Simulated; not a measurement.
Harmonic frequencies (cm⁻¹) at PBE0-D4/def2-TZVP from the program: 20, 31, 120, 142, 380, 402, 476, 560, 632, 652, 757, 778, 811, 915, 1063, 1213, 1436, 1441, 1880, 2585, 2669, 3031, 3101, 3133.

Each molecule was computed in one conformer, which needn't be the lowest.

(1) Which molecule is it?
A. `CC(=N)S`
B. `[CH3][AlH][BH]S`
C. `[BH2][AlH][S]C`
D. `CB1N=C=CS1`

Answers

(1) B.

Wall times of runs on species here: PBE0-D4/def2-TZVP vibrational analysis (4 runs), 47 s to 3.3 min each. They ran on 2 to 4 threads of various AMD EPYC and Intel Xeon processors (where recorded). Some shared hosts; development build.
